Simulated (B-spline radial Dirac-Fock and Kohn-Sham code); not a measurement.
At⁶⁺: N6-O45O45 lines in intermediate coupling

System: the At⁶⁺ ion in the configuration [Xe] 4f14 5d10 6s1.

The computed values come from an atomic code on a B-spline grid: relaxed Dirac-Fock hole states (ΔSCF) with Breit and QED corrections and a finite nucleus. The two-hole levels come from diagonalising the Coulomb interaction among the jj configurations; intensities are independent-particle Coulomb rates. Kinetic energies are from the vacuum level. No correlation. Open outer shells are spectators and are not coupled to the holes.

```csv
kinetic energy (eV),J,leading jj holes (weight),leading LS term (weight),intensity (%)
24.65,0,O4O4 (0.90),¹S0 (0.72),19.8
29.41,2,O4O4 (0.93),¹D2 (0.44),25.4
31.74,4,O4O5 (0.96),¹G4 (0.93),22.6
32.22,1,O4O5 (1.00),³P1 (1.00),10.5
33.07,2,O4O5 (0.92),³P2 (0.51),11.6
33.98,0,O5O5 (0.90),³P0 (0.72),0.0
34.60,3,O4O5 (1.00),³F3 (1.00),7.9
36.83,2,O5O5 (0.98),¹D2 (0.50),1.0
38.43,4,O5O5 (0.96),³F4 (0.93),1.1
```

The strongest line, by its leading LS label ¹D2, lies at 29.41 eV. The mean weight of the leading component is 0.95 in jj and 0.75 in LS coupling, so jj labels describe these levels better.

Run: 58 s of CPU time on 1 thread of Neoverse-V1 (shared host), peak memory 0.58 GiB.
